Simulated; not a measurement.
Ionisation ladder of astatine, from At42+ to At47+. Each ion is in the ground configuration listed by NIST, and IE = E(next ion) - E(this ion). All-electron calculation, scalar-relativistic Kohn-Sham, LDA (Slater exchange, Perdew-Wang correlation), spin-polarised, spherical densities, finite nucleus; open shells are filled with parallel spins first (spin-orbit coupling, left out, can overturn this in heavy ions); Fermi nuclear charge, rms radius 5.5391 fm. Program: a radial shooting solver on a logarithmic mesh with Libxc functionals.

species	configuration	E (hartree)	IE, Delta-SCF (eV)	-e(HOMO) (eV)	HOMO	IE, NIST (eV)	kind	error (eV)
At42+	[Kr] 4d7	-21732.7132	2151.4	2121.2	4d down	2139	theory	+12.4
At43+	[Kr] 4d6	-21653.6501	2214.8	2184.4	4d down	2203	theory	+11.8
At44+	[Kr] 4d5	-21572.2588	2293.9	2262.7	4d up	2266	theory	+27.9
At45+	[Kr] 4d4	-21487.9610	2359.3	2327.9	4d up	2373	theory	-13.7
At46+	[Kr] 4d3	-21401.2580	2425.2	2393.6	4d up	2439	theory	-13.8
At47+	[Kr] 4d2	-21312.1343	2491.4	2459.7	4d up	2510	theory	-18.6

Reference values: NIST Atomic Spectra Database (exp. = measured, semi-emp. = semi-empirical, theory = theoretical value adopted there). The ionisation energy per charge of the ion left behind rises most, in proportion, at At44+ ([Kr] 4d5), from 50.336 to 50.975 eV. Open shells are spherical and high-spin; term and fine-structure splittings are not resolved. Spin-orbit splitting is averaged out at the scalar-relativistic level.

Run times: 7 timed runs behind this took 0.22 to 5.4 s of wall time each (median 0.24 s), on one thread (processor not recorded).
